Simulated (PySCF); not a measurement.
Isomers of C5H11FO3Si.

All values: PBE0/pcSseg-1 (PySCF) at GFN2-xTB geometries, gas phase, one conformer each.

Task: Rank by the lowest IAO charge on any atom, highest value first.
A. `[CH3:1][CH2:2][O:3][Si@@H:4]([OH:5])[O:6][C@@H:7]1[CH2:8][C@@H:9]1[F:10]` with C1–C2–O3–Si4 -76°, C2–O3–Si4–O5 63°, O3–Si4–O5–H -177°, O3–Si4–O6–C7 -162°, Si4–O6–C7–C8 57°
B. `[CH3:1][C:2](=[O:3])[O:4][SiH2:5][O:6][C@@H:7]([CH3:8])[CH2:9][F:10]` with C1–C2–O4–Si5 176°, C2–O4–Si5–O6 171°, O4–Si5–O6–C7 73°, Si5–O6–C7–C8 -169°, O6–C7–C9–F10 73°
C. `[CH3:1][O:2][C@@H:3]1[O:4][SiH2:5][O:6][C@:7]1([CH3:8])[CH2:9][F:10]` with C1–O2–C3–O4 -66°, O6–C7–C9–F10 179°, O2–C3–O4–Si5 -89°, C3–O4–Si5–O6 -17°, O4–Si5–O6–C7 -4°, Si5–O6–C7–C8 -99°

Result: B (-0.640 e), C (-0.657 e), A (-0.802 e).

Task: Rank by HOMO–LUMO gap, lowest first.
A. `[CH3:1][CH2:2][O:3][Si@H:4]1[O:5][CH2:6][C@@H:7]([F:8])[CH2:9][O:10]1` with C1–C2–O3–Si4 -178°, C2–O3–Si4–O5 160°, O3–Si4–O5–C6 141°, Si4–O5–C6–C7 19°, O5–C6–C7–F8 178°, C6–C7–C9–O10 58°
B. `[CH3:1][CH2:2][O:3][Si@@H:4]([OH:5])[O:6][C@@H:7]1[CH2:8][C@@H:9]1[F:10]` with C1–C2–O3–Si4 -76°, C2–O3–Si4–O5 63°, O3–Si4–O5–H -177°, O3–Si4–O6–C7 -162°, Si4–O6–C7–C8 57°
C. `[CH3:1][C:2](=[O:3])[O:4][SiH2:5][O:6][C@@H:7]([CH3:8])[CH2:9][F:10]` with C1–C2–O4–Si5 176°, C2–O4–Si5–O6 171°, O4–Si5–O6–C7 73°, Si5–O6–C7–C8 -169°, O6–C7–C9–F10 73°
D. `[CH3:1][CH2:2][O:3][Si@H:4]1[O:5][CH2:6][C@H:7]([F:8])[CH2:9][O:10]1` with C1–C2–O3–Si4 -164°, C2–O3–Si4–O5 162°, O3–Si4–O5–C6 149°, Si4–O5–C6–C7 -47°, O5–C6–C7–F8 -178°, C6–C7–C9–O10 -61°
E. `[CH3:1][C@@H:2]([CH2:3][F:4])[C@@H:5]([O:6][SiH3:7])[C:8](=[O:9])[OH:10]` with C1–C2–C3–F4 -67°, C1–C2–C5–O6 158°, C2–C5–O6–Si7 114°, C2–C5–C8–O9 -108°, C5–C8–O10–H 180°
F. `[CH3:1][CH2:2][Si@@:3]1([F:4])[CH2:5][O:6][CH2:7][O:8][CH2:9][O:10]1` with C1–C2–Si3–F4 -53°, C2–Si3–C5–O6 123°, Si3–C5–O6–C7 -69°, C5–O6–C7–O8 57°, O6–C7–O8–C9 52°

Result: E (7.71 eV), C (8.26 eV), F (8.50 eV), B (8.67 eV), D (9.38 eV), A (9.55 eV).

Task: Rank by HOMO energy, highest first.
A. `[CH3:1][CH2:2][O:3][Si@H:4]1[O:5][CH2:6][C@@H:7]([F:8])[CH2:9][O:10]1` with C1–C2–O3–Si4 -178°, C2–O3–Si4–O5 160°, O3–Si4–O5–C6 141°, Si4–O5–C6–C7 19°, O5–C6–C7–F8 178°, C6–C7–C9–O10 58°
B. `[CH3:1][CH2:2][O:3][Si@@H:4]([OH:5])[O:6][C@@H:7]1[CH2:8][C@@H:9]1[F:10]` with C1–C2–O3–Si4 -76°, C2–O3–Si4–O5 63°, O3–Si4–O5–H -177°, O3–Si4–O6–C7 -162°, Si4–O6–C7–C8 57°
C. `[CH3:1][O:2][C@@H:3]1[O:4][SiH2:5][O:6][C@@:7]1([CH3:8])[CH2:9][F:10]` with C1–O2–C3–O4 -66°, O6–C7–C9–F10 66°, O2–C3–O4–Si5 -140°, C3–O4–Si5–O6 8°, O4–Si5–O6–C7 8°, Si5–O6–C7–C8 101°

Result: B (-7.52 eV), C (-7.98 eV), A (-8.26 eV).

All values together:

```csv
SMILES,μ (D),HOMO (eV),LUMO (eV),lowest IAO charge (e),highest IAO charge (e),lowest Hirshfeld charge (e),highest Hirshfeld charge (e)
C[C@@H](CF)[C@H](O[SiH3])C(=O)O,3.23,-8.06,-0.38,-0.630 (O),+0.860 (Si),-0.213 (O),+0.339 (Si)
CCC(=O)OC[Si@@H](F)OC,2.96,-7.97,-0.26,-0.646 (O),+1.359 (Si),-0.241 (O),+0.421 (Si)
CC(=O)O[SiH2]O[C@@H](C)CF,3.82,-7.99,0.27,-0.640 (O),+1.192 (Si),-0.260 (O),+0.437 (Si)
CCO[Si@@H](O)O[C@@H]1C[C@@H]1F,1.89,-7.52,1.15,-0.802 (O),+1.471 (Si),-0.300 (O),+0.478 (Si)
CCO[Si@H]1OC[C@H](F)CO1,1.51,-8.23,1.15,-0.654 (O),+1.488 (Si),-0.235 (O),+0.491 (Si)
CC[Si@@]1(F)COCOCO1,2.78,-7.61,0.89,-0.638 (O),+1.481 (Si),-0.238 (O),+0.484 (Si)
C[C@@H](CF)[C@@H](O[SiH3])C(=O)O,3.19,-8.23,-0.51,-0.630 (O),+0.858 (Si),-0.213 (O),+0.341 (Si)
CO[C@@H]1O[SiH2]O[C@@]1(C)CF,1.25,-7.98,0.51,-0.663 (O),+1.218 (Si),-0.241 (O),+0.470 (Si)
CCO[Si@H]1OC[C@@H](F)CO1,1.34,-8.26,1.30,-0.653 (O),+1.478 (Si),-0.235 (O),+0.487 (Si)
CO[C@@H]1O[SiH2]O[C@]1(C)CF,1.42,-8.00,0.42,-0.657 (O),+1.208 (Si),-0.237 (O),+0.465 (Si)
```

Conformers: `[CH3:1][C@@H:2]([CH2:3][F:4])[C@H:5]([O:6][SiH3:7])[C:8](=[O:9])[OH:10]` with C1–C2–C3–F4 -173°, C1–C2–C5–O6 79°, C2–C5–O6–Si7 -114°, C2–C5–C8–O9 113°, C5–C8–O10–H -178°; `[CH3:1][CH2:2][C:3](=[O:4])[O:5][CH2:6][Si@@H:7]([F:8])[O:9][CH3:10]` with C1–C2–C3–O4 -48°, C2–C3–O5–C6 179°, C3–O5–C6–Si7 -13°, O5–C6–Si7–F8 -173°, C6–Si7–O9–C10 -144°; `[CH3:1][C:2](=[O:3])[O:4][SiH2:5][O:6][C@@H:7]([CH3:8])[CH2:9][F:10]` with C1–C2–O4–Si5 176°, C2–O4–Si5–O6 171°, O4–Si5–O6–C7 73°, Si5–O6–C7–C8 -169°, O6–C7–C9–F10 73°; `[CH3:1][CH2:2][O:3][Si@@H:4]([OH:5])[O:6][C@@H:7]1[CH2:8][C@@H:9]1[F:10]` with C1–C2–O3–Si4 -76°, C2–O3–Si4–O5 63°, O3–Si4–O5–H -177°, O3–Si4–O6–C7 -162°, Si4–O6–C7–C8 57°; `[CH3:1][CH2:2][O:3][Si@H:4]1[O:5][CH2:6][C@H:7]([F:8])[CH2:9][O:10]1` with C1–C2–O3–Si4 -164°, C2–O3–Si4–O5 162°, O3–Si4–O5–C6 149°, Si4–O5–C6–C7 -47°, O5–C6–C7–F8 -178°, C6–C7–C9–O10 -61°; `[CH3:1][CH2:2][Si@@:3]1([F:4])[CH2:5][O:6][CH2:7][O:8][CH2:9][O:10]1` with C1–C2–Si3–F4 -53°, C2–Si3–C5–O6 123°, Si3–C5–O6–C7 -69°, C5–O6–C7–O8 57°, O6–C7–O8–C9 52°; `[CH3:1][C@@H:2]([CH2:3][F:4])[C@@H:5]([O:6][SiH3:7])[C:8](=[O:9])[OH:10]` with C1–C2–C3–F4 -67°, C1–C2–C5–O6 158°, C2–C5–O6–Si7 114°, C2–C5–C8–O9 -108°, C5–C8–O10–H 180°; `[CH3:1][O:2][C@@H:3]1[O:4][SiH2:5][O:6][C@@:7]1([CH3:8])[CH2:9][F:10]` with C1–O2–C3–O4 -66°, O6–C7–C9–F10 66°, O2–C3–O4–Si5 -140°, C3–O4–Si5–O6 8°, O4–Si5–O6–C7 8°, Si5–O6–C7–C8 101°; `[CH3:1][CH2:2][O:3][Si@H:4]1[O:5][CH2:6][C@@H:7]([F:8])[CH2:9][O:10]1` with C1–C2–O3–Si4 -178°, C2–O3–Si4–O5 160°, O3–Si4–O5–C6 141°, Si4–O5–C6–C7 19°, O5–C6–C7–F8 178°, C6–C7–C9–O10 58°; `[CH3:1][O:2][C@@H:3]1[O:4][SiH2:5][O:6][C@:7]1([CH3:8])[CH2:9][F:10]` with C1–O2–C3–O4 -66°, O6–C7–C9–F10 179°, O2–C3–O4–Si5 -89°, C3–O4–Si5–O6 -17°, O4–Si5–O6–C7 -4°, Si5–O6–C7–C8 -99°.

Timing: 10 timed runs behind this (PBE0/pcSseg-1 NMR shielding; inputs of 21 atoms) took 89 s to 2 min of wall time each (median 1.7 min), on one thread of Arm Neoverse N1. The hosts were shared with other jobs.
